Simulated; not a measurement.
Species: the dysprosium ion Dy+. Configuration: [Kr] 4d10 4f10 5s2 5p4 6s1 7s2 (not the ground configuration). Method: scalar-relativistic Kohn-Sham, exchange-only r2SCAN, spin-unpolarised, spherical densities, finite nucleus; meta-GGA in the generalised Kohn-Sham scheme; Fermi nuclear charge, rms radius 5.2218 fm; computed with a radial shooting solver on a logarithmic mesh with Libxc functionals.

Normalised radial functions P(r) = r R(r), r in bohr:

r	4f	6s
0.00145	0.0000	0.0256
0.001997	0.0000	0.0325
0.002772	0.0000	0.0408
0.003817	0.0000	0.0498
0.005299	0.0000	0.0589
0.007297	0.0000	0.0657
0.01013	0.0000	0.0672
0.01395	0.0001	0.0588
0.01921	0.0004	0.0355
0.02667	0.0013	-0.0063
0.03673	0.0040	-0.0587
0.05098	0.0119	-0.1015
0.07021	0.0324	-0.0959
0.09746	0.0830	-0.0139
0.1342	0.1873	0.1065
0.1863	0.3783	0.1501
0.2566	0.6441	0.0165
0.3534	0.9230	-0.1866
0.4905	1.0955	-0.1808
0.6755	1.0546	0.1076
0.9377	0.8387	0.3566
1.291	0.5672	0.2106
1.793	0.3148	-0.2672
2.469	0.1398	-0.6449
3.427	0.0438	-0.6032
4.72	0.0082	-0.2881
6.5	0.0011	-0.0990
9.023	0.0001	-0.0156
12.43	0.0000	-0.0011
17.25	0.0000	0.0000

4f: eigenvalue -25.541 eV, 0 radial nodes, <r> = 0.827 bohr, 90 % of the charge inside 1.42 bohr. 6s: eigenvalue -15.014 eV, 5 radial nodes at r = 0.0256, 0.101, 0.263, 0.610, 1.51 bohr, <r> = 3.09 bohr, 90 % of the charge inside 4.39 bohr.

Run time: the calculation behind this took 0.23 s on one thread (processor not recorded).
